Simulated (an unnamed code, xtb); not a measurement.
# C6H4F2: which of two isomers lies lower

Structure a: `Fc1ccccc1F`, a singlet. Structure b: `Fc1ccc(F)cc1`, a singlet. Both are isolated molecules in the gas phase, relaxed with r2SCAN-D4/def2-SVP.

a (Å):

```xyz
12

C    -1.3058    1.6995   -0.8446
C    -0.7628    0.4568   -1.1530
C    -0.6981   -0.5298   -0.1626
C    -1.1754   -0.2666    1.1246
C    -1.7212    0.9851    1.4309
C    -1.7838    1.9629    0.4439
F    -1.3807    2.6596   -1.7687
F    -2.2988    3.1658    0.7068
H    -0.3985    0.2830   -2.1688
H    -0.2716   -1.5071   -0.4028
H    -1.1252   -1.0365    1.8988
H    -2.1030    1.2228    2.4271
```

b (Å):

```
atom    x (Å)    y (Å)    z (Å)
   C  -2.1259   0.7325  -0.9415
   C  -0.8428   0.2097  -1.0940
   C   0.0283   0.2184  -0.0019
   C  -0.4097   0.7497   1.2100
   C  -1.6928   1.2725   1.3625
   C  -2.5639   1.2638   0.2704
   F  -2.9617   0.7241  -1.9893
   F   0.4261   0.7581   2.2578
   H  -0.5399  -0.1972  -2.0618
   H   1.0424  -0.1813  -0.0782
   H  -1.9957   1.6793   2.3303
   H  -3.5779   1.6635   0.3467
```

Energies in hartree; the thermal terms are from GFN2-xTB frequencies at re-optimised GFN2-xTB minima (ideal gas, soft modes damped towards free rotors, one conformer each, 298.15 K, 1 atm) and include the zero-point energy:

|  | a | b |
| --- | --- | --- |
| E, CCSD(T)/def2-SVP | −429.277098 | −429.282130 |
| E, MP2/def2-SVP | −429.199205 | −429.204449 |
| E, MP2/def2-TZVPP | −429.993405 | −429.998350 |
| zero-point energy | 0.081454 | 0.081376 |
| H(298 K) − E | 0.088650 | 0.088531 |
| G(298 K) − E | 0.051751 | 0.052356 |

Correct the CCSD(T) difference for the basis set by the MP2 change, then work out ΔE, ΔE₀, ΔH and ΔG for a → b in kcal/mol (1 Eh = 627.51 kcal/mol) and the equilibrium ratio [b]/[a].

1. Differences b − a: CCSD(T) −0.005032, MP2 in the small set −0.005244, MP2 in the large set −0.004945 Eh.
2. ΔE = −0.005032 + (−0.004945 − (−0.005244)) = −0.004733 Eh = −2.97 kcal/mol.
3. ΔE₀ = ΔE + ΔZPE = −0.004733 + (−0.000078) Eh = −3.02 kcal/mol.
4. ΔH = ΔE + (−0.000119) Eh = −3.04 kcal/mol.
5. ΔG = ΔE + (+0.000605) Eh = −2.59 kcal/mol, so ΔS = (ΔH − ΔG)/T = −6.4 J/(mol K).
6. kT = 0.9442 mEh, so K = [b]/[a] = exp(−ΔG/kT) = exp(+4.37) ≈ 79.

Structure b is favoured at this temperature. An error of 1 kcal/mol in ΔG would change K by a factor of 5.4. Mirror images and further conformers aren't counted.

As drawn, both hold the same kinds of bond in the same numbers.

Tabulated enthalpies of formation at 298 K (CRC Handbook of Chemistry and Physics) are −293.8 kJ/mol for a and −306.7 kJ/mol for b, so the tabulated ΔH is −3.08 kcal/mol and the calculation departs from it by +0.04 kcal/mol.

Other levels gave ΔE = −4.0 (GFN2-xTB); −2.0 (HF/STO-3G, GFN2-xTB geometries); −3.4 (r2SCAN-D4/def2-SVP//GFN2-xTB); −3.2 (r2SCAN-D4/def2-SVP); −3.5 (HF/def2-SVP); −3.3 (MP2/def2-SVP); −3.2 (CCSD(T)/def2-SVP) kcal/mol. The correlated steps freeze 8 core orbitals. Programs: unnamed code, xtb 6.7.1.

Wall times with 12 atoms in the input: unnamed code (10 runs), 1 to 65 s each. They ran on 2 threads of Intel Xeon at 2.5 GHz (Skylake/Cascade Lake). The hosts were shared, and the unnamed code was a development build.
